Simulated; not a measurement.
**Energy profile**

The step: CH₄OSSi ([O][C]([SiH3])[SH]) + HF → CH₄OSSi ([OH][C]([SiH3])[S]) + HF; bonds formed: H1–F7, O5–H6; bonds broken: H1–S2, H6–F7 (atoms numbered as in the saddle structure below).

H1  (1.395, 1.290, -1.385)
S2  (1.675, 0.013, -0.598)
C3  (0.067, 0.044, -0.061)
Si4  (-0.572, -1.318, 1.119)
O5  (-0.757, 0.943, -0.399)
H6  (-0.219, 1.693, -1.106)
F7  (0.612, 2.226, -1.764)
H8  (-0.974, -0.647, 2.378)
H9  (0.515, -2.294, 1.350)
H10  (-1.743, -1.950, 0.466)
(Å)

Electronic energies by CCSD(T) at an estimated basis limit (MP2 extrapolated from triple and quadruple zeta, plus CCSD(T) − MP2 in triple zeta), on PBE0-D4/def2-TZVP structures; CH5FOSSi, closed shell; no counterpoise correction. Computed with an electronic-structure code (basis: def2-TZVPP and def2-QZVPP); correlated methods freeze the cores. Extrapolation: Hartree–Fock as exp(−7.88 √X), correlation as X^−2.97.

(1) Give the profile in kcal/mol, counted from the separated reactants. (To be estimated.)

The T1 diagnostic stays at or below 0.019.

## Answers

(1) By the calculation:
```json
{"point": "separated: CH4OSSi (linked as [O][C]([SiH3])[SH]; H1, S2, C3, Si4, O5, H8, H9, H10; singlet) + HF (H6, F7; singlet)", "kcal/mol": "0.00"}
{"point": "start structure", "kcal/mol": "-9.56"}
{"point": "saddle", "kcal/mol": "3.04"}
{"point": "end structure", "kcal/mol": "-9.47"}
{"point": "separated: HF (H1, F7; singlet) + CH4OSSi (linked as [OH][C]([SiH3])[S]; S2, C3, Si4, O5, H6, H8, H9, H10; singlet)", "kcal/mol": "-0.35"}
```

For scale, one of the runs: CCSD(T)/def2-TZVPP, 247 basis functions, launched by `dft run in.yaml --threads 4 --pin off --events-out ev --progress --plain --max-ram 9574MiB`. Time: 3.1 min of wall clock on 4 CPU threads of an Arm Neoverse V1; the host was shared. Peak host memory: 5.1 GiB.
